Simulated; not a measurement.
Kinetic energies: the exact non-interacting value of the Kohn-Sham orbitals and orbital-free approximations, in hartree. Species: Ca8+ [Ne] 3s2; Re+ [Xe] 4f14 5d5 6s1; Sn3+ [Kr] 4d10 5s1; N4+ [He] 2s1. All-electron calculation, non-relativistic Kohn-Sham, PBE, spin-polarised, spherical densities, point nucleus. Program: a radial shooting solver on a logarithmic mesh with Libxc functionals. Every spin shell is full or empty, so the densities are truly spherical. Functionals are evaluated on that one density, not self-consistently.

functional,Ca8+,Re+,Sn3+,N4+
exact,654.764,15784.0,6020.70,48.2656
Thomas-Fermi,608.63,15035,5702.3,43.472
von Weizsacker,387.55,5715.1,2503.2,45.436
TF + vW,996.18,20750,8205.5,88.908
TF + vW/5,686.14,16178,6203.0,52.559
LC94,656.25,15782,6025.3,48.428
APBEK,657.02,15786,6028.5,48.406
Thakkar,654.61,15659,5986.8,48.527
PG1,812.52,17788,6929.6,71.587

Cost: 4 timed runs behind this needed 0.08 to 0.31 s of wall time each, on one thread (processor not recorded).
